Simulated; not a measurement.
Pb4+, configuration [Kr] 4d10 4f14 5s1 5p6 5d10 5f1 (not the ground configuration). Calculated with a radial shooting solver on a logarithmic mesh with Libxc functionals: non-relativistic Kohn-Sham, PBE, spin-polarised, spherical densities, point nucleus; open shells are filled with parallel spins first (spin-orbit coupling, left out, can overturn this in heavy ions); relativity is left out, which matters for an element this heavy.

Local quantities along the radius. ELF = 1/(1 + alpha^2) is the electron localisation function; alpha = (tau - tau_W)/tau_unif compares the Pauli kinetic energy density with that of the uniform gas (summed over spins); -r V(r) is the screened charge that the Kohn-Sham potential of spin up presents (atomic units); 4 pi r^2 rho is in e/bohr.

| r (bohr) | ELF | alpha | -r V(r) | 4 pi r^2 rho |
|---|---|---|---|---|
| 0.0006133 | 1.000 | 0.02240 | 81.73 | 1.693 |
| 0.0008312 | 0.999 | 0.02349 | 81.62 | 3.000 |
| 0.001127 | 0.999 | 0.02507 | 81.48 | 5.250 |
| 0.001527 | 0.999 | 0.02738 | 81.28 | 9.030 |
| 0.002069 | 0.999 | 0.03087 | 81.01 | 15.18 |
| 0.002804 | 0.999 | 0.03634 | 80.64 | 24.71 |
| 0.0038 | 0.998 | 0.04534 | 80.15 | 38.57 |
| 0.005151 | 0.996 | 0.06122 | 79.48 | 56.86 |
| 0.006981 | 0.992 | 0.09183 | 78.60 | 77.67 |
| 0.009461 | 0.976 | 0.1576 | 77.45 | 96.12 |
| 0.01282 | 0.910 | 0.3151 | 75.94 | 105.4 |
| 0.01738 | 0.673 | 0.6972 | 74.01 | 102.8 |
| 0.02355 | 0.371 | 1.302 | 71.56 | 97.19 |
| 0.03192 | 0.380 | 1.277 | 68.53 | 107.0 |
| 0.04326 | 0.630 | 0.7671 | 64.87 | 134.6 |
| 0.05862 | 0.703 | 0.6502 | 60.43 | 148.7 |
| 0.08009 | 0.469 | 1.063 | 55.05 | 130.9 |
| 0.1085 | 0.418 | 1.181 | 49.12 | 126.5 |
| 0.1471 | 0.670 | 0.7017 | 42.69 | 140.3 |
| 0.1994 | 0.531 | 0.9396 | 35.85 | 108.9 |
| 0.2702 | 0.328 | 1.432 | 28.90 | 83.65 |
| 0.3662 | 0.688 | 0.6736 | 22.36 | 96.80 |
| 0.4963 | 0.631 | 0.7654 | 16.69 | 65.73 |
| 0.6726 | 0.258 | 1.695 | 12.27 | 29.38 |
| 0.9115 | 0.584 | 0.8434 | 9.102 | 23.39 |
| 1.235 | 0.679 | 0.6871 | 6.823 | 15.54 |
| 1.674 | 0.344 | 1.382 | 5.500 | 5.433 |
| 2.269 | 0.047 | 4.524 | 4.879 | 1.206 |
| 3.075 | 0.015 | 8.239 | 4.614 | 0.3329 |
| 4.168 | 0.007 | 12.29 | 4.452 | 0.1082 |
| 5.648 | 0.001 | 34.42 | 4.379 | 0.01665 |
| 7.655 | 0.000 | 238.4 | 4.165 | 0.0006736 |

On this mesh the ELF has minima near r = 0.027, 0.093, 0.27, 0.67 bohr, which separate the shells, and maxima near 0.050 (0.70), 0.17 (0.67), 0.43 (0.72), 1.1 (0.70).

The run behind this needed 0.25 s of wall time on one thread of Intel Xeon Platinum 8375C. The host was shared with other jobs.
